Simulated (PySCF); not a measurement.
## Spinor energies of Pa⁶¹⁺ (protactinium, charge +61)

Start: [Ar] 3d10 4s2. Calculated with PySCF 2.14 in an even-tempered Gaussian basis (18 s from 4.7 bohr⁻², ratio 2.6; 15 p from 6.1 bohr⁻², ratio 2.6; 10 d from 6.1 bohr⁻², ratio 2.6; 6 f from 6.3 bohr⁻², ratio 2.8): generalised Hartree-Fock with the X2C-1e Hamiltonian and a Gaussian nucleus; spin-orbit coupling (SO) screened by Boettger's factors.

```json
{"spinor shell": "1s1/2", "electrons": "2", "ε, screened SO (eV)": "-117006.3", "weight of nominal j (screened SO)": "1.000", "rms radius, screened SO (bohr)": "0.0155"}
{"spinor shell": "2s1/2", "electrons": "2", "ε, screened SO (eV)": "-24946.4", "weight of nominal j (screened SO)": "1.000", "rms radius, screened SO (bohr)": "0.0627"}
{"spinor shell": "2p1/2", "electrons": "2", "ε, screened SO (eV)": "-24172.3", "weight of nominal j (screened SO)": "1.000", "rms radius, screened SO (bohr)": "0.0526"}
{"spinor shell": "2p3/2", "electrons": "4", "ε, screened SO (eV)": "-20527.8", "weight of nominal j (screened SO)": "1.000", "rms radius, screened SO (bohr)": "0.0620"}
{"spinor shell": "3s1/2", "electrons": "2", "ε, screened SO (eV)": "-8914.0", "weight of nominal j (screened SO)": "1.000", "rms radius, screened SO (bohr)": "0.158"}
{"spinor shell": "3p1/2", "electrons": "2", "ε, screened SO (eV)": "-8571.5", "weight of nominal j (screened SO)": "1.000", "rms radius, screened SO (bohr)": "0.149"}
{"spinor shell": "3p3/2", "electrons": "4", "ε, screened SO (eV)": "-7685.8", "weight of nominal j (screened SO)": "1.000", "rms radius, screened SO (bohr)": "0.166"}
{"spinor shell": "3d3/2", "electrons": "4", "ε, screened SO (eV)": "-7172.4", "weight of nominal j (screened SO)": "1.000", "rms radius, screened SO (bohr)": "0.144"}
{"spinor shell": "3d5/2", "electrons": "6", "ε, screened SO (eV)": "-6989.6", "weight of nominal j (screened SO)": "1.000", "rms radius, screened SO (bohr)": "0.148"}
{"spinor shell": "4s1/2", "electrons": "2", "ε, screened SO (eV)": "-4367.3", "weight of nominal j (screened SO)": "1.000", "rms radius, screened SO (bohr)": "0.313"}
```

```
   quantity   screened SO
E (hartree)  -24091.37856
        M_J             0
       ⟨J²⟩         0.000
       ⟨L²⟩         0.161
       ⟨S²⟩         0.161
```

Breit and QED terms are absent; they matter most for the inner s and p1/2 levels.

Densities and radii are taken from the X2C orbitals without a picture-change correction, which distorts them close to the nucleus.

The PySCF run behind this took 14 s on one thread of Arm Neoverse V2. The host was shared with other jobs. Work shared with other runs, such as the integrals, isn't counted.
